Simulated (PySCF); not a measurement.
# Mayer bond orders and bond lengths

Compound: C7H12FNSi.
Numbering: `[CH3:1][CH2:2][C@@H:3]1[CH2:4][C@@H:5]([C:6]#[N:7])[C@H:8]1[SiH2:9][F:10]` (hydrogens: H11, H12, H13 on C1; H14, H15 on C2; H16 on C3; H17, H18 on C4; H19 on C5; H20 on C8; H21, H22 on Si9)

Geometry (GFN2-xTB, Å), atoms numbered from 1 in this order:
```xyz
22
C7H12FNSi angstrom
C      2.868   -0.471   -0.201
C      1.669    0.408   -0.538
C      0.396   -0.106    0.115
C     -0.200   -1.405   -0.452
C     -1.574   -0.714   -0.585
C     -2.525   -1.158    0.390
N     -3.269   -1.516    1.182
C     -0.908    0.646   -0.248
Si    -1.706    1.748    1.075
F     -0.839    3.110    1.060
H      2.692   -1.495   -0.524
H      3.763   -0.103   -0.697
H      3.046   -0.476    0.871
H      1.534    0.440   -1.623
H      1.852    1.428   -0.194
H      0.547   -0.172    1.195
H     -0.178   -2.270    0.209
H      0.218   -1.683   -1.418
H     -2.037   -0.774   -1.574
H     -0.764    1.217   -1.169
H     -3.054    2.148    0.709
H     -1.540    1.216    2.416
```

Bond orders from the PBE0/pcSseg-1 density (PySCF). The structure is a single GFN2-xTB conformer in the gas phase; no vibrational or solvent corrections.

Task: How far do the computed orders between heavy atoms stray from the drawn ones?

Result: The largest departure is 0.147, at C8–Si9 (drawn single, 0.853). Drawn single, order below 0.88: C8–Si9 (0.853).

Task: Give the Mayer order of every bond, beside its length.

Result: 
| bond | drawn as | length (Å) | Mayer order |
| --- | --- | --- | --- |
| C1–C2 | single | 1.524 | 1.061 |
| C2–C3 | single | 1.520 | 1.008 |
| C3–C4 | single | 1.538 | 1.006 |
| C4–C5 | single | 1.544 | 1.008 |
| C5–C6 | single | 1.432 | 0.968 |
| C6–N7 | triple | 1.145 | 3.026 |
| C5–C8 | single | 1.551 | 0.973 |
| C8–Si9 | single | 1.898 | 0.853 |
| Si9–F10 | single | 1.615 | 0.911 |
| C8–C3 | single | 1.548 | 0.959 |
| C1–H11 | single | 1.088 | 0.965 |
| C1–H12 | single | 1.087 | 0.967 |
| C1–H13 | single | 1.088 | 0.965 |
| C2–H14 | single | 1.093 | 0.946 |
| C2–H15 | single | 1.093 | 0.946 |
| C3–H16 | single | 1.093 | 0.928 |
| C4–H17 | single | 1.089 | 0.952 |
| C4–H18 | single | 1.089 | 0.935 |
| C5–H19 | single | 1.093 | 0.925 |
| C8–H20 | single | 1.093 | 0.919 |
| Si9–H21 | single | 1.453 | 0.922 |
| Si9–H22 | single | 1.452 | 0.927 |

Bonds between the same two heavy elements. C–C: lowest C8–C3 (0.959, 1.548 Å), highest C1–C2 (1.061, 1.524 Å); in 5 of the 21 pairs the longer bond (by over 0.003 Å) has the higher order (by 0.02 or more).

Task: Sum the orders of all bonds at each heavy atom with more than one neighbour and set the sums beside the valence in the SMILES.

Result: C1 3.958 (drawn 4), C2 3.961 (drawn 4), C3 3.901 (drawn 4), C4 3.901 (drawn 4), C5 3.874 (drawn 4), C6 3.994 (drawn 4), C8 3.704 (drawn 4), Si9 3.613 (drawn 4). Orders between atoms that aren't bonded are not in these sums.

For a closed shell the Mayer order of atoms A and B is Σ (PS)μν (PS)νμ over the basis functions μ on A and ν on B, with P the density and S the overlap matrix.

Time and hardware: the PBE0/pcSseg-1 NMR shielding run behind this (22 atoms in its input) took 56 s of wall time on one thread of Arm Neoverse V2, with a peak memory of 1.1 GiB. The host was shared with other jobs.
